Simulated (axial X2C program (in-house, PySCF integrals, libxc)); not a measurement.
Ω levels of NoSH⁺ from open-shell CI on f13 s1

Calculated with an in-house all-electron X2C program for linear molecules (integrals from PySCF): two-component X2C with atomic mean-field Coulomb and Gaunt terms, basis No dyall-v3z, S dyall-v3z, H dyall-v3z (cores contracted in-house). Orbitals come from Hartree–Fock averaged over the configuration No f13 s1; CI then distributes these electrons over the f, s shells of No.

No–S–H held linear, bonds 2.395 and 1.340 Å (the second held) (near the minimum of the configuration average).

Active spinors (ω > 0):

```tsv
shell	ω	ε (eV)	character
f	5/2	-27.47	100% No f
f	3/2	-27.27	99% No f
f	1/2	-27.04	98% No f
f	7/2	-24.92	100% No f
f	5/2	-24.85	100% No f
f	3/2	-24.65	99% No f
f	1/2	-24.63	99% No f
s	1/2	-9.13	73% No s, 12% No p, 10% No d
```

Lowest levels of this model:

```json
{"Ω": "0", "energy (cm⁻¹)": "0", "g∥": "0.00", "configuration": "100% f13 s1"}
{"Ω": "1", "energy (cm⁻¹)": "62", "g∥": "2.71", "configuration": "100% f13 s1"}
{"Ω": "2", "energy (cm⁻¹)": "275", "g∥": "5.40", "configuration": "100% f13 s1"}
{"Ω": "0", "energy (cm⁻¹)": "705", "g∥": "0.00", "configuration": "99% f13 s1"}
{"Ω": "1", "energy (cm⁻¹)": "838", "g∥": "1.91", "configuration": "100% f13 s1"}
{"Ω": "3", "energy (cm⁻¹)": "966", "g∥": "7.67", "configuration": "100% f13 s1"}
{"Ω": "2", "energy (cm⁻¹)": "1336", "g∥": "3.81", "configuration": "100% f13 s1"}
{"Ω": "4", "energy (cm⁻¹)": "1448", "g∥": "9.99", "configuration": "100% f13 s1"}
{"Ω": "3", "energy (cm⁻¹)": "1955", "g∥": "6.08", "configuration": "100% f13 s1"}
{"Ω": "0", "energy (cm⁻¹)": "10469", "g∥": "0.00", "configuration": "98% f14"}
```

g∥ is the magnitude of 2⟨Lz + ge Sz⟩ for the +Ω component.

This point took 4.2 s on 1 thread of Arm Neoverse N1, on a shared host.

There is no dynamic correlation: spin–orbit spacings and, for f shells, spacings inside one term are the most reliable numbers, splittings between terms come out too wide, and energies between configurations are not reliable, so the lowest level need not be the ground state of the molecule. At most 4 roots were kept for each Ω > 0 (twice that for Ω = 0) within 2.2 eV of the lowest, so higher up levels can be missing between those listed; levels with Ω > 0 are doubly degenerate and listed once, Ω = 0 levels singly. The molecule was held linear; bending was not examined. Hydrosulfides and their kin are strongly bent in nature, so this linear model does not describe the real molecule.
